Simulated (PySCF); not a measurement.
**Computed vibrations of Ce(CH3)3**

Ce(CH3)3 (singlet in the valence; each metal's 4f electrons, 1 of them, lie in its core potential, out of spins and levels). PySCF 2.14.0, RKS PBE0, Ce lcecp-1-SVP with ECP47, C def2-SVP, H def2-SVP; non-relativistic Hamiltonian with scalar-relativistic core potentials where named; density fitting; no spin-orbit coupling. Central differences of gradients.

```xyz
13

Ce    0.0000    0.0000    0.0000
C     2.4964   -0.0224    0.0000
H     2.9144    0.5126   -0.8790
H     2.9144    0.5126    0.8790
H     2.9686   -1.0248    0.0000
C    -1.2288    2.1732    0.0000
H    -1.9011    2.2677   -0.8790
H    -1.9011    2.2677    0.8790
H    -0.5968    3.0833    0.0000
C    -1.2676   -2.1507    0.0000
H    -1.0133   -2.7802   -0.8790
H    -1.0133   -2.7802    0.8790
H    -2.3718   -2.0584    0.0000
```

Run from Python with OMP_NUM_THREADS=2. Where DIIS fails, smearing, a level shift and second-order steps follow.
It took 100 s on 2 threads of Arm Neoverse V1, with other jobs on the host.

(1) What are the harmonic wavenumbers and infrared intensities?

(2) Is this a minimum?

An lcecp potential fixes the number of 4f electrons, so in runs with it no electron can move into or out of that shell.

Answers

(1) Modes are labelled in C3h; negative numbers are unstable modes, those under 60 cm⁻¹ near the noise; a finer grid moves soft modes by up to 10 cm⁻¹.
```
cm⁻¹  km/mol  symmetry
-101       –       a''
 -24       –       e''
 -24       –       e''
 -18       –       a''
 100     0.9        e'
 100     0.9        e'
 288   100.2       a''
 302     0.0       e''
 302     0.0       e''
 331     0.0        a'
 376    85.9        e'
 376    85.9        e'
 403     0.0        a'
 486    87.0        e'
 486    87.0        e'
1140    14.2        e'
1140    14.2        e'
1144     0.0        a'
1404     4.9        e'
1404     4.9        e'
1404     0.0        a'
1407     5.6       a''
1409     0.0       e''
1409     0.0       e''
2975    16.2        e'
2975    16.2        e'
2977     0.0        a'
3057     0.0       e''
3057     0.0       e''
3058   103.0       a''
3081     0.0        a'
3082    35.5        e'
3082    35.5        e'
```

(2) No: 1 unstable (and 3 more above −25 cm⁻¹, within the noise); the lowest moves the atoms so:
```
Ce   0.00  0.00 -0.06
C    0.00  0.00  0.19
H   -0.03 -0.23  0.03
H    0.03  0.23  0.03
H    0.00  0.00  0.43
C    0.00  0.00  0.19
H    0.21  0.09  0.03
H   -0.21 -0.09  0.03
H    0.00  0.00  0.43
C    0.00  0.00  0.19
H   -0.19  0.14  0.03
H    0.19 -0.14  0.03
H    0.00  0.00  0.43
```
